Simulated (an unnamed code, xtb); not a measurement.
**Isomers of C5H4N2S in order of energy**

10 gas-phase structures of C5H4N2S, from a drawn sample of its isomers (lower ones may exist). Each was relaxed with GFN2-xTB:

A. `CC#Cc1cnsn1`, a singlet
B. `Cc1csnc1C#N`, a singlet
C. `CC#Cc1ncsn1`, a singlet
D. `N#Cc1cscc1N`, a singlet
E. `C#Cc1nsnc1C`, a singlet
F. `N#Cc1csc(N)c1`, a singlet
G. `CC#Cc1csnn1`, a singlet
H. `C#CCc1ncsn1`, a singlet
I. `C1=CC1c1ncns1`, a singlet
J. `C#Cc1ncc(N)s1`, a singlet

Task: Make a reasoned guess at their ranking by r2SCAN-D4/def2-SVP//GFN2-xTB single-point energy.

Result: Calculated order at r2SCAN-D4/def2-SVP//GFN2-xTB: D (0.0), F (10.8), B (29.2), C (141.6), J (148.9), A (159.5), E (167.6), H (174.2), I (209.6), G (220.5) kJ/mol.

Energies above the lowest of each column, in kJ/mol; the last columns are at r2SCAN-D4/def2-SVP geometries and were run for some of them only (a dash: not run or not comparable):

| structure | GFN2-xTB | HF/STO-3G | r2SCAN-D4/def2-SVP//GFN2-xTB | r2SCAN-D4/def2-SVP | CCSD(T)/def2-SVP + ΔMP2/def2-TZVPP |
| --- | --- | --- | --- | --- | --- |
| D | 22.2 | 32.1 | 0.0 | 0.0 | 0.0 |
| F | 26.6 | 29.4 | 10.8 | 10.8 | 11.8 |
| B | 0.0 | 0.0 | 29.2 | 26.7 | 8.0 |
| C | 34.0 | 158.3 | 141.6 | – | – |
| J | 83.1 | 221.9 | 148.9 | – | – |
| A | 46.0 | 177.7 | 159.5 | – | – |
| E | 54.9 | 187.3 | 167.6 | – | – |
| H | 59.9 | 191.6 | 174.2 | – | – |
| I | 119.9 | 285.0 | 209.6 | – | – |
| G | 108.5 | 216.8 | 220.5 | – | – |

CCSD(T)/def2-SVP + ΔMP2/def2-TZVPP puts D lowest of those it was run on; GFN2-xTB picks B, HF/STO-3G picks B. CCSD(T)/def2-SVP + ΔMP2/def2-TZVPP orders those it was run on as D (0.0), B (8.0), F (11.8) kJ/mol. Less than 1 kcal/mol parts B and F, so the order within that pair means little. Flexible structures stand in one conformer each, not always the lowest. Frequencies (GFN2-xTB) were run for B, D, F alone. ΔMP2 is the change of the MP2 energy from the smaller to the larger basis.

Over these structures GFN2-xTB departs from r2SCAN-D4/def2-SVP//GFN2-xTB by 45.1 kJ/mol on average once a common shift is removed. The r2SCAN-D4/def2-SVP//GFN2-xTB energy: about 2.2 s on a shared host (unnamed code, xtb 6.7.1).

Hardware for the timed runs behind this: 4 threads of Arm Neoverse V1. The machines were shared with other jobs. The unnamed code was a development build.
